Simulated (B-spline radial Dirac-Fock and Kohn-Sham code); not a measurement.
Th²⁺ 5f7/2: cross section and angular parameters

System: the Th²⁺ ion in the configuration [Rn] 5f1 6d1; threshold 18.46 eV (orbital energy of the model). Model: Dirac-Hartree-Slater photoionisation with a Latter tail; cross sections with all multipoles, angular parameters from the dipole term and its interference with E2. Program: a radial finite-basis atomic code.

For linearly polarised light dσ/dΩ = σ/(4π) [1 + β P₂(cos θ) + (δ + γ cos²θ) sin θ cos φ], with θ from the polarisation vector and φ the angle between the beam and the projection of the electron momentum on the plane normal to the polarisation.

| hν (eV) | σ (kb) | β | γ | δ |
| --- | --- | --- | --- | --- |
| 60 | 1150 | 0.462 | 0.000 | 0.008 |
| 60.5 | 1130 | 0.462 | 0.000 | 0.008 |
| 99.7 | 256 | 0.677 | -0.009 | 0.013 |
| 100 | 253 | 0.680 | -0.009 | 0.013 |
| 110 | 162 | 0.782 | -0.016 | 0.014 |
| 130 | 61.8 | 1.053 | -0.041 | 0.021 |
| 150 | 20.9 | 1.442 | -0.093 | 0.036 |
| 219 | 4.12 | -0.968 | -0.038 | 0.006 |
| 236 | 6.11 | -0.729 | 0.009 | -0.009 |
| 400 | 14.0 | 0.349 | -0.001 | -0.009 |
| 451 | 13.3 | 0.476 | -0.010 | -0.005 |
| 467 | 13.0 | 0.509 | -0.012 | -0.004 |
| 500 | 12.3 | 0.570 | -0.017 | -0.002 |
| 733 | ? | ? | ? | ? |
| 751 | 6.96 | 0.850 | -0.022 | 0.015 |
| 800 | 6.20 | 0.883 | -0.018 | 0.019 |
| 838 | 5.68 | 0.905 | -0.014 | 0.021 |
| 1090 | 3.25 | 1.008 | 0.024 | 0.035 |
| 1280 | 2.22 | 1.051 | 0.065 | 0.045 |
| 1486.9 | 1.52 | 1.080 | 0.115 | 0.055 |
| 1900 | 0.778 | 1.101 | 0.228 | 0.074 |
| 2000 | 0.672 | 1.102 | 0.255 | 0.079 |
| 2480 | 0.354 | 1.096 | 0.388 | 0.099 |
| 2520 | 0.337 | 1.094 | 0.399 | 0.101 |
| 3290 | 0.144 | 1.063 | 0.599 | 0.132 |
| 5414.7 | 0.0255 | 0.953 | 1.038 | 0.218 |
| 6000 | 0.0175 | 0.924 | 1.132 | 0.241 |
| 6680 | 0.0117 | 0.893 | 1.230 | 0.267 |
| 13500 | 0.000704 | 0.676 | 1.825 | 0.515 |

Question: Give the values at 733 eV.

Answer: σ = 7.26 kb, β = 0.837, γ = -0.023, δ = 0.014.

Values without a named source are computed, but for edge energies of neutral atoms, which are taken from tables.
